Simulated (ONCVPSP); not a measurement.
# PBEsol ONCV dataset for At (Z = 85), scalar-relativistic all-electron reference.

```json
{
 "Element": "astatine",
 "Generator": "ONCVPSP 4.0.1",
 "Type": "optimised norm-conserving Vanderbilt (ONCV)",
 "Functional": "PBEsol",
 "Relativity": "scalar-relativistic",
 "Frozen core": "[Kr] 4d10 4f14",
 "Valence charge": "25",
 "Reference configuration": "5s2 5p6 5d10 6s2 6p5",
 "Partial waves": "5s+6s: rc 1.10 bohr, ncon 4, nbas 7, qcut 9 1/bohr, 2 projectors; 5p+6p: rc 1.20 bohr, ncon 3, nbas 7, qcut 9.8 1/bohr, 2 projectors; 5d: rc 0.45 bohr, ncon 5, nbas 8, qcut 25.1 1/bohr, 2 projectors, debl 3.2 Ha",
 "Local potential": "polynomial inside 0.40 bohr (lpopt 5, dvloc0 2 Ha)",
 "Core correction": "polynomial model core, fcfact 0.5"
}
```

All-electron outer shells of the reference configuration (PBEsol, scalar-relativistic, ld1.x):

| shell | level (eV) | outermost node (bohr) | outermost maximum (bohr) |
| --- | --- | --- | --- |
| 4d | -488.49 | 0.18 | 0.37 |
| 4f | -194.53 | – | 0.33 |
| 5s | -186.52 | 0.43 | 0.74 |
| 5p | -116.78 | 0.46 | 0.81 |
| 5d | -39.60 | 0.49 | 0.97 |
| 6s | -19.43 | 0.93 | 1.70 |
| 6p | -6.69 | 1.07 | 2.16 |

(1) Does this generation succeed?

Answers

(1) No. ONCVPSP 4.0.1 stopped with "oncvpsp: lschvkbb ERROR 3 2 100": the bound-state solver with the separable projectors failed. The 5d radius of 0.45 bohr lies inside the outermost node of the all-electron wave at 0.49 bohr.

The ONCVPSP run behind this lasted 3.1 s of wall time on one thread (processor not recorded).
